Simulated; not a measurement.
Input (MP2/def2-TZVP):

Input:
```yaml
crystal:
  periodic: [false, false, false]
  atoms:
    - {symbol: Sn, position_ang: [0.00019442, -0.00062559, -0.09401605]}
    - {symbol: H, position_ang: [0.38164480, 0.04040989, 2.35103559]}
    - {symbol: H, position_ang: [-0.39136591, -0.00913060, 2.34976667]}
basis:
  gaussian:
    orbitals: def2-TZVP
total_charge: 2
magnetization: {spin_polarized: false}
correlation: {method: mp2, electrons: outside_noble_gas}
relax: {f_tol: 0.003, max_steps: 100}
```

End of the output:

```
the calculation of the forces begins
relax step   2: F+E_penalty+E_count = -5817.38454832 eV  Δ(F+E_penalty+E_count) = -3.243e-3 eV  max|allowed force component| = 1.166e-2 eV/Å  Δτ_max = 0.0188 Å  (33 SCF iters, accepted)
these checks for a lower state are left out or cut short: starts, cluster_reference, orbital_swaps, neighbouring_geometries, increment
integrals: 0.01 GiB planned
636 factors; integrals over basis functions are off by at most 3.6e-4 eV
mean field: 0.09 GiB planned
mean field -5815.86093044 eV, -213.7289470614 hartree, gradient 1.9e-6 eV, S^2 0.000000; 0 other end points of the search recorded, 0 dependent functions left out
9 core orbitals not correlated
reference -5815.86093044 eV, -213.7289470614 hartree; 2, 2 occupied and 51, 51 virtual orbitals, 636 factors
densities: 0.08 GiB planned
second order -1.52363717 eV of doubles, -0.00000000 eV of singles
the calculation of the forces begins
mean field evaluation 32: about -5815.8617 eV, gradient 1.0e-2 eV
relax step   3: F+E_penalty+E_count = -5817.38456761 eV  Δ(F+E_penalty+E_count) = -1.929e-5 eV  max|allowed force component| = 4.652e-4 eV/Å  Δτ_max = 0.0026 Å  (27 SCF iters, accepted)
these checks for a lower state are left out or cut short: cluster_reference
integrals: 0.01 GiB planned
636 factors; integrals over basis functions are off by at most 3.6e-4 eV
mean field: 0.09 GiB planned
mean field -5815.86093044 eV, -213.7289470614 hartree, gradient 1.9e-6 eV, S^2 0.000000; 1 other end points of the search recorded, 0 dependent functions left out
9 core orbitals not correlated
reference -5815.86093044 eV, -213.7289470614 hartree; 2, 2 occupied and 51, 51 virtual orbitals, 636 factors
densities: 0.08 GiB planned
second order -1.52363717 eV of doubles, -0.00000000 eV of singles
the calculation of the forces begins
Total energy: -5817.38456761 eV, -213.7849396947 hartree
Atom 0 at     0.000239    -0.000768    -0.115379 Å, force     0.000001    -0.000003    -0.000465 eV/Å
Atom 1 at     0.375691     0.040101     2.361707 Å, force    -0.000247    -0.000014     0.000232 eV/Å
Atom 2 at    -0.385456    -0.008679     2.360458 Å, force     0.000246     0.000017     0.000233 eV/Å
Dipole moment:    -0.000486     0.001562     0.234782 e Å
Checks for a lower state left out: cluster_reference
```
